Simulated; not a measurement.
# Nudged elastic band run: ClH5Sn

input.yaml

```yaml
crystal:
  periodic: [false, false, false]
  atoms:
    - { symbol: Sn, position_ang: [0.414026, 0.0, -0.0994] }
    - { symbol: Cl, position_ang: [0.577232, 0.0, 2.269868] }
    - { symbol: H, position_ang: [2.02513, 0.0, -0.667426] }
    - { symbol: H, position_ang: [-0.434106, 1.423803, -0.509374] }
    - { symbol: H, position_ang: [-0.434106, -1.423803, -0.509374] }
    - { symbol: H, position_ang: [-3.110533, 0.0, 1.150393] }
    - { symbol: H, position_ang: [-2.59344, 0.0, 1.683112] }
basis:
  gaussian: { orbitals: def2-mTZVP }
hamiltonian:
  xc: b3lyp
  dispersion: d4
neb:
  order_check: false
  images: 5
  f_tol: 0.05
  max_iterations: 60
  spring: { min: 2.0, max: 10.0 }
  final_atoms:
    - { symbol: Sn, position_ang: [-0.17817367, 0.0, -0.65745807] }
    - { symbol: Cl, position_ang: [-1.37043815, 0.0, 3.90210473] }
    - { symbol: H, position_ang: [1.49884832, 0.0, -0.32468758] }
    - { symbol: H, position_ang: [-0.62151346, 1.406087, -1.52314557] }
    - { symbol: H, position_ang: [-0.62151346, -1.406087, -1.52314557] }
    - { symbol: H, position_ang: [-1.02678608, 0.0, 0.84135634] }
    - { symbol: H, position_ang: [-1.2362205, 0.0, 2.60277473] }
  initial_path:
    images:
      - { positions_ang: [[0.414026, 0.0, -0.0994], [0.577232, 0.0, 2.269868], [2.02513, 0.0, -0.667426], [-0.434106, 1.423803, -0.509374], [-0.434106, -1.423803, -0.509374], [-3.110533, 0.0, 1.150393], [-2.59344, 0.0, 1.683112]] }
      - { positions_ang: [[0.2770904, 0.0, -0.06510894], [0.3796237, 0.0, 2.43438169], [1.89939676, 0.0, -0.63319389], [-0.56017486, 1.42246867, -0.53341568], [-0.56017486, -1.42246867, -0.53341568], [-2.71936218, 0.0, 0.9781164], [-2.27219597, 0.0, 1.67043511]] }
      - { positions_ang: [[0.14015481, 0.0, -0.03081787], [0.1820154, 0.0, 2.59889539], [1.77366352, 0.0, -0.59896179], [-0.68624371, 1.42113433, -0.55745737], [-0.68624371, -1.42113433, -0.55745737], [-2.32819136, 0.0, 0.80583979], [-1.95095193, 0.0, 1.65775821]] }
      - { positions_ang: [[0.00321921, 0.0, 0.00347319], [-0.01559291, 0.0, 2.76340908], [1.64793028, 0.0, -0.56472968], [-0.81231257, 1.4198, -0.58149905], [-0.81231257, -1.4198, -0.58149905], [-1.93702054, 0.0, 0.63356319], [-1.6297079, 0.0, 1.64508132]] }
      - { positions_ang: [[-0.05724508, 0.0, -0.21683723], [-0.46720799, 0.0, 3.1429743], [1.59823629, 0.0, -0.48471565], [-0.74871287, 1.415229, -0.89538122], [-0.74871287, -1.415229, -0.89538122], [-1.63360906, 0.0, 0.70282757], [-1.49854543, 0.0, 1.96431246]] }
      - { positions_ang: [[-0.11770938, 0.0, -0.43714765], [-0.91882307, 0.0, 3.52253951], [1.54854231, 0.0, -0.40470162], [-0.68511316, 1.410658, -1.2092634], [-0.68511316, -1.410658, -1.2092634], [-1.33019757, 0.0, 0.77209195], [-1.36738297, 0.0, 2.28354359]] }
      - { positions_ang: [[-0.17817367, 0.0, -0.65745807], [-1.37043815, 0.0, 3.90210473], [1.49884832, 0.0, -0.32468758], [-0.62151346, 1.406087, -1.52314557], [-0.62151346, -1.406087, -1.52314557], [-1.02678608, 0.0, 0.84135634], [-1.2362205, 0.0, 2.60277473]] }
```

Command:

```bash
$ dft run input.yaml --threads 1 --pin off --max-ram 2048MiB --backend cpu --events-out ev --progress --plain --runs-dir out
```

Output, in part (warnings, iteration lines, the closing report on the highest movable image, with atoms numbered from 0):

```
NEB end point (image 0): max|allowed force component| = 1.477e-2 eV/Å (the criterion of neb.relax_end_points is 1.000e-2)
NEB end point (image 6): max|allowed force component| = 2.208e-3 eV/Å (the criterion of neb.relax_end_points is 1.000e-2)
NEB iter   1: max|band force component| = 4.697e0 eV/Å  barrier→ = 2.6433 eV  barrier← = 1.8364 eV  Δτ_max = 0.2000 Å  (177 SCF iters)
NEB iter   2: max|band force component| = 2.335e0 eV/Å  barrier→ = 2.1459 eV  barrier← = 1.3391 eV  Δτ_max = 0.2000 Å  (138 SCF iters)
NEB iter   3: max|band force component| = 1.079e0 eV/Å  barrier→ = 2.2199 eV  barrier← = 1.4131 eV  Δτ_max = 0.2000 Å  (141 SCF iters)
NEB iter   4: max|band force component| = 1.091e0 eV/Å  barrier→ = 2.2173 eV  barrier← = 1.4104 eV  Δτ_max = 0.1003 Å  (143 SCF iters)
NEB iter   5: max|band force component| = 5.921e-1 eV/Å  barrier→ = 2.1672 eV  barrier← = 1.3604 eV  Δτ_max = 0.1005 Å  (142 SCF iters)
NEB iter   6: max|band force component| = 4.265e-1 eV/Å  barrier→ = 2.1154 eV  barrier← = 1.3086 eV  CI = image 3  Δτ_max = 0.1007 Å  (142 SCF iters)
NEB iter   7: max|band force component| = 2.089e-1 eV/Å  barrier→ = 2.1213 eV  barrier← = 1.3145 eV  CI = image 3  Δτ_max = 0.0571 Å  (141 SCF iters)
NEB iter   8: max|band force component| = 1.518e-1 eV/Å  barrier→ = 2.1197 eV  barrier← = 1.3128 eV  CI = image 3  Δτ_max = 0.0117 Å  (134 SCF iters)
NEB iter   9: max|band force component| = 1.080e-1 eV/Å  barrier→ = 2.1180 eV  barrier← = 1.3111 eV  CI = image 3  Δτ_max = 0.0080 Å  (124 SCF iters)
NEB iter  10: max|band force component| = 2.856e-2 eV/Å  barrier→ = 2.1177 eV  barrier← = 1.3108 eV  CI = image 3  Δτ_max = 0.0000 Å  (244 SCF iters)
Total energy: -18436.30852318 eV, -677.5218416481 hartree
Atom 0 at    -0.242064    -0.000000    -0.227253 Å, force    -0.007997    -0.000000     0.003930 eV/Å
Atom 1 at     0.007287     0.000000     2.734003 Å, force    -0.001777     0.000000    -0.006013 eV/Å
Atom 2 at     1.441878     0.000000     0.009538 Å, force     0.014696     0.000000    -0.001579 eV/Å
Atom 3 at    -0.795477     1.447146    -0.949087 Å, force    -0.000065     0.004295    -0.000468 eV/Å
Atom 4 at    -0.795477    -1.447146    -0.949087 Å, force    -0.000065    -0.004295    -0.000468 eV/Å
Atom 5 at    -1.835631    -0.000000     0.957997 Å, force    -0.015413    -0.000000    -0.019278 eV/Å
Atom 6 at    -1.336313    -0.000000     1.741689 Å, force     0.010622    -0.000000     0.023877 eV/Å
Dipole moment:    -0.129110    -0.000000    -0.927395 e Å
```

It converged. Another band between the same ends (5 images) ends at a top of the same energy, where a vibrational analysis finds 2 clearly imaginary modes. The orbitals stay closed-shell, which can raise the energy where a bond breaks towards radicals; this wasn't checked here.

Final band (atoms are numbered from 1 in the order of the input):

| image | path coordinate (Å) | energy (kcal/mol) | Sn1–Cl2 (Å) | H6–H7 (Å) | Sn1–H6 (Å) |
| --- | --- | --- | --- | --- | --- |
| 0 | 0.00 | 0.0 | 2.37 | 0.74 | 3.74 |
| 1 | 1.64 | 19.2 | 2.51 | 0.75 | 2.42 |
| 2 | 2.11 | 39.6 | 2.76 | 0.80 | 2.15 |
| 3 | 2.46 | 48.8 | 2.97 | 0.93 | 1.99 |
| 4 | 2.91 | 36.3 | 3.20 | 1.27 | 1.81 |
| 5 | 3.58 | 21.7 | 3.72 | 1.59 | 1.73 |
| 6 | 5.16 | 18.6 | 4.71 | 1.77 | 1.72 |

The run took 2.7 min on 1 thread of Arm Neoverse V1, with other jobs on the host, peak memory 0.14 GiB.
